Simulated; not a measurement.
# Molecular dynamics of Cl3FSi

Input:

```yaml
crystal:
  periodic: [false, false, false]
  atoms:
    - { symbol: Si, position_ang: [0.000441, 0.0, -0.043915] }
    - { symbol: F, position_ang: [0.000215, 0.0, 1.577793] }
    - { symbol: Cl, position_ang: [1.95144, 0.0, -0.690342] }
    - { symbol: Cl, position_ang: [-0.974947, 1.689523, -0.690718] }
    - { symbol: Cl, position_ang: [-0.974947, -1.689523, -0.690718] }
basis:
  gaussian: { orbitals: def2-SVP }
hamiltonian:
  xc: blyp
  dispersion: d4
md:
  timestep: 1.0
  n_steps: 500
  ensemble: nve
  temperature: 3000.0
  initial_velocities: maxwell_boltzmann
  seed: 722345
```

Launched with:

```bash
$ dft run input.yaml --threads 2 --pin off --max-ram 3072MiB --backend cpu --events-out ev --progress --plain --runs-dir out
```

It starts from a relaxed structure.

Output, in part (step lines, the closing report, with atoms numbered from 0):

```
md step     0: t =     0.00 fs  T =  3000.0 K  F+E_penalty+E_count = -48151.37209965 eV  E_kin = 1.163340 eV  conserved = -48150.20875966 eV  (26 SCF iters)
md step     1: t =     1.00 fs  T =  2993.9 K  F+E_penalty+E_count = -48151.36973760 eV  E_kin = 1.160976 eV  conserved = -48150.20876192 eV  (24 SCF iters)
md step     2: t =     2.00 fs  T =  2975.6 K  F+E_penalty+E_count = -48151.36264546 eV  E_kin = 1.153893 eV  conserved = -48150.20875238 eV  (24 SCF iters)
md step     3: t =     3.00 fs  T =  2945.7 K  F+E_penalty+E_count = -48151.35099899 eV  E_kin = 1.142267 eV  conserved = -48150.20873179 eV  (24 SCF iters)
md step     4: t =     4.00 fs  T =  2904.9 K  F+E_penalty+E_count = -48151.33515062 eV  E_kin = 1.126449 eV  conserved = -48150.20870140 eV  (24 SCF iters)
md step     5: t =     5.00 fs  T =  2854.6 K  F+E_penalty+E_count = -48151.31560756 eV  E_kin = 1.106944 eV  conserved = -48150.20866326 eV  (24 SCF iters)
md step     6: t =     6.00 fs  T =  2796.4 K  F+E_penalty+E_count = -48151.29299621 eV  E_kin = 1.084376 eV  conserved = -48150.20862020 eV  (24 SCF iters)
md step     7: t =     7.00 fs  T =  2732.1 K  F+E_penalty+E_count = -48151.26801698 eV  E_kin = 1.059442 eV  conserved = -48150.20857533 eV  (24 SCF iters)
[... lines left out ...]
md step   497: t =   497.00 fs  T =   764.4 K  F+E_penalty+E_count = -48150.50477458 eV  E_kin = 0.296422 eV  conserved = -48150.20835226 eV  (24 SCF iters)
md step   498: t =   498.00 fs  T =   756.6 K  F+E_penalty+E_count = -48150.50176392 eV  E_kin = 0.293387 eV  conserved = -48150.20837675 eV  (26 SCF iters)
md step   499: t =   499.00 fs  T =   753.2 K  F+E_penalty+E_count = -48150.50049884 eV  E_kin = 0.292093 eV  conserved = -48150.20840624 eV  (26 SCF iters)
md step   500: t =   500.00 fs  T =   753.2 K  F+E_penalty+E_count = -48150.50052211 eV  E_kin = 0.292084 eV  conserved = -48150.20843812 eV  (27 SCF iters)
Total energy: -48150.50081509 eV, -1769.4982673730 hartree
Atom 0 at     0.162669    -0.163793    -0.146775 Å, force    -1.824380     0.945153     0.871111 eV/Å
Atom 1 at     0.168970    -0.305917     1.496922 Å, force     0.150923     0.078122    -0.754036 eV/Å
Atom 2 at     2.131818     0.468551    -0.539207 Å, force    -0.630912    -0.951407    -0.275939 eV/Å
Atom 3 at    -1.006701     1.484210    -0.797520 Å, force     0.634213    -0.320795     0.286336 eV/Å
Atom 4 at    -1.342535    -1.659050    -0.610221 Å, force     1.670156     0.248928    -0.127472 eV/Å
Dipole moment:     0.202596    -0.096464    -0.169774 e Å
```

The steps, from the saved trajectory:

```json
{"time (fs)": "0.0", "T (K)": "3000", "potential energy less start (eV)": "0.000", "conserved less start (meV/atom)": "0.00"}
{"time (fs)": "16.0", "T (K)": "2121", "potential energy less start (eV)": "0.341", "conserved less start (meV/atom)": "0.06"}
{"time (fs)": "32.0", "T (K)": "1042", "potential energy less start (eV)": "0.760", "conserved less start (meV/atom)": "0.09"}
{"time (fs)": "48.0", "T (K)": "671", "potential energy less start (eV)": "0.904", "conserved less start (meV/atom)": "0.09"}
{"time (fs)": "64.0", "T (K)": "732", "potential energy less start (eV)": "0.880", "conserved less start (meV/atom)": "0.05"}
{"time (fs)": "80.0", "T (K)": "710", "potential energy less start (eV)": "0.888", "conserved less start (meV/atom)": "0.07"}
{"time (fs)": "96.0", "T (K)": "1248", "potential energy less start (eV)": "0.680", "conserved less start (meV/atom)": "0.05"}
{"time (fs)": "112.0", "T (K)": "1997", "potential energy less start (eV)": "0.389", "conserved less start (meV/atom)": "0.06"}
{"time (fs)": "128.0", "T (K)": "2632", "potential energy less start (eV)": "0.143", "conserved less start (meV/atom)": "0.05"}
{"time (fs)": "144.0", "T (K)": "2362", "potential energy less start (eV)": "0.248", "conserved less start (meV/atom)": "0.04"}
{"time (fs)": "160.0", "T (K)": "1116", "potential energy less start (eV)": "0.731", "conserved less start (meV/atom)": "0.09"}
{"time (fs)": "176.0", "T (K)": "383", "potential energy less start (eV)": "1.015", "conserved less start (meV/atom)": "0.08"}
{"time (fs)": "192.0", "T (K)": "687", "potential energy less start (eV)": "0.897", "conserved less start (meV/atom)": "0.08"}
{"time (fs)": "208.0", "T (K)": "1963", "potential energy less start (eV)": "0.402", "conserved less start (meV/atom)": "0.04"}
{"time (fs)": "224.0", "T (K)": "2811", "potential energy less start (eV)": "0.074", "conserved less start (meV/atom)": "0.01"}
{"time (fs)": "240.0", "T (K)": "2408", "potential energy less start (eV)": "0.230", "conserved less start (meV/atom)": "0.05"}
{"time (fs)": "256.0", "T (K)": "1315", "potential energy less start (eV)": "0.654", "conserved less start (meV/atom)": "0.06"}
{"time (fs)": "272.0", "T (K)": "467", "potential energy less start (eV)": "0.983", "conserved less start (meV/atom)": "0.11"}
{"time (fs)": "288.0", "T (K)": "833", "potential energy less start (eV)": "0.841", "conserved less start (meV/atom)": "0.05"}
{"time (fs)": "304.0", "T (K)": "931", "potential energy less start (eV)": "0.803", "conserved less start (meV/atom)": "0.06"}
{"time (fs)": "320.0", "T (K)": "1096", "potential energy less start (eV)": "0.739", "conserved less start (meV/atom)": "0.07"}
{"time (fs)": "336.0", "T (K)": "1830", "potential energy less start (eV)": "0.454", "conserved less start (meV/atom)": "0.05"}
{"time (fs)": "352.0", "T (K)": "2461", "potential energy less start (eV)": "0.209", "conserved less start (meV/atom)": "0.04"}
{"time (fs)": "368.0", "T (K)": "2400", "potential energy less start (eV)": "0.233", "conserved less start (meV/atom)": "0.02"}
{"time (fs)": "384.0", "T (K)": "1054", "potential energy less start (eV)": "0.755", "conserved less start (meV/atom)": "0.09"}
{"time (fs)": "400.0", "T (K)": "567", "potential energy less start (eV)": "0.944", "conserved less start (meV/atom)": "0.07"}
{"time (fs)": "416.0", "T (K)": "1052", "potential energy less start (eV)": "0.756", "conserved less start (meV/atom)": "0.08"}
{"time (fs)": "432.0", "T (K)": "2215", "potential energy less start (eV)": "0.305", "conserved less start (meV/atom)": "0.02"}
{"time (fs)": "448.0", "T (K)": "2414", "potential energy less start (eV)": "0.227", "conserved less start (meV/atom)": "0.03"}
{"time (fs)": "464.0", "T (K)": "1820", "potential energy less start (eV)": "0.458", "conserved less start (meV/atom)": "0.04"}
{"time (fs)": "480.0", "T (K)": "1307", "potential energy less start (eV)": "0.657", "conserved less start (meV/atom)": "0.03"}
{"time (fs)": "496.0", "T (K)": "778", "potential energy less start (eV)": "0.862", "conserved less start (meV/atom)": "0.08"}
```

All steps were run. The conserved energy stayed within 0.11 meV per atom of its start (net change 0.064 meV per atom), so the integration is sound. Over the second half the temperature averaged 0.47 of the 3000 K drawn at the start: a run that starts near a minimum puts about half its kinetic energy into the potential. A run of 0.5 ps of so small a system gives no equilibrium averages.

The same pairs are bonded in the first frame and the last. Pairs count as bonded within 1.25 times the sum of covalent radii (0.12 Å more for H–H).

Last frame:

```xyz
5
Properties=species:S:1:pos:R:3
Si 0.163 -0.164 -0.147
F 0.169 -0.306 1.497
Cl 2.132 0.469 -0.539
Cl -1.007 1.484 -0.797
Cl -1.343 -1.659 -0.610
```

Time of the run: 7.2 min on 2 threads of AMD EPYC 7B13 (Zen 3), with other jobs on the host, peak memory 0.14 GiB.
